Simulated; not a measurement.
Calculated with an electronic-structure code (gas phase, PBE0-D4/def2-TZVP geometries, no zero-point term in ΔE). CCSD(T)/CBS adds triple-zeta CCSD(T) − MP2 to the extrapolated MP2 energy (def2 sets, frozen cores). This one scheme is used for every species. Functionals use def2-TZVPP. B3LYP here is the variant with VWN-RPA as its local correlation; programs differ in this. One conformer a species, not always the lowest.

Consider the substitution at a C–Si bond: `N[Si@H](F)C[Si@@H](N)F` + H–F → `N[SiH](F)CF` + `N[SiH2]F`.

```csv
level,ΔE (eV)
PBE-D4,1.41
B3LYP-D4,1.35
B3LYP,1.15
HF/def2-TZVPP,1.09
CCSD/def2-TZVPP,1.43
HF/def2-QZVPP,1.08
SCS-MP2/def2-QZVPP,1.45
HF/CBS(def2),1.08
```

**Question.** What does CCSD(T)/CBS give? (Best estimate.)

**Answer.** The calculation gave: +1.51 eV. The listed levels differ from it by -0.10, -0.16, -0.36, -0.42, -0.08, -0.43, -0.06, -0.43 eV.

Largest T1 diagnostic among the species: 0.011.

From PBE to PBE0 (25 % exact exchange), in def2-TZVPP and without D4, ΔE moves by +0.08 eV. In def2-TZVPP, CCSD(T) changes the Hartree–Fock value by +0.38 eV (the triples alone add +0.04 eV) and MP2 changes it by +0.51 eV. The D4 term adds +0.20 eV with B3LYP and +0.11 eV with PBE0; it sums over pairs of atoms, weighted by their polarisabilities, and B3LYP, whose exchange is more repulsive, gets the larger term.

CCSD(T)/CBS has its own doubt, a few kJ/mol and more with outer-core shells, so smaller differences from it don't rank the levels.

Wall-clock times of runs on species here (2 to 10 atoms): CCSD(T)/def2-QZVPP single point, 0.75 s on 2 threads; PBE0-D4/def2-TZVP vibrational analysis (3 runs), 1.2 s to 2.3 min each on 2 to 4 threads. The processor wasn't recorded. The program was a development build.
